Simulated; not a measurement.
Results of a calculation; reference values are marked as such.
Species: the thorium ion Th3+. Configuration: [Rn] 5f1. Level of theory: Dirac Kohn-Sham, PBE, spin-unpolarised, spherical densities, point nucleus; open shells are shared between the two j in proportion to 2j + 1 (a radial shooting solver on a logarithmic mesh with Libxc functionals).

Unscreened Slater integrals over Kohn-Sham orbitals (hartree). Large and small components are both included.

| integral | value |
|---|---|
| F0(5f7/2,5f7/2) | 0.56915 |
| F2(5f7/2,5f7/2) | 0.27845 |
| F4(5f7/2,5f7/2) | 0.17914 |
| F6(5f7/2,5f7/2) | 0.13043 |
| F0(5f7/2,5f5/2) | 0.57564 |
| F2(5f7/2,5f5/2) | 0.28169 |
| F4(5f7/2,5f5/2) | 0.18128 |
| G2(5f7/2,5f5/2) | 0.28146 |
| G4(5f7/2,5f5/2) | 0.18116 |
| G6(5f7/2,5f5/2) | 0.13193 |
| F0(5f7/2,6p3/2) | 0.50115 |
| F2(5f7/2,6p3/2) | 0.23780 |
| G2(5f7/2,6p3/2) | 0.17907 |
| G4(5f7/2,6p3/2) | 0.12905 |
| F0(5f7/2,6p1/2) | 0.53848 |
| G4(5f7/2,6p1/2) | 0.15341 |
| F0(5f5/2,5f5/2) | 0.58236 |
| F2(5f5/2,5f5/2) | 0.28521 |
| F4(5f5/2,5f5/2) | 0.18364 |
| F0(5f5/2,6p3/2) | 0.50506 |
| F2(5f5/2,6p3/2) | 0.23735 |
| G2(5f5/2,6p3/2) | 0.17544 |
| G4(5f5/2,6p3/2) | 0.12695 |
| F0(5f5/2,6p1/2) | 0.54344 |
| G2(5f5/2,6p1/2) | 0.21431 |
| F0(6p3/2,6p3/2) | 0.46568 |
| F2(6p3/2,6p3/2) | 0.25617 |
| F0(6p3/2,6p1/2) | 0.49043 |
| G2(6p3/2,6p1/2) | 0.25673 |
| F0(6p1/2,6p1/2) | 0.52179 |

The calculation behind this needed 0.22 s (wall time) on one thread (processor not recorded).
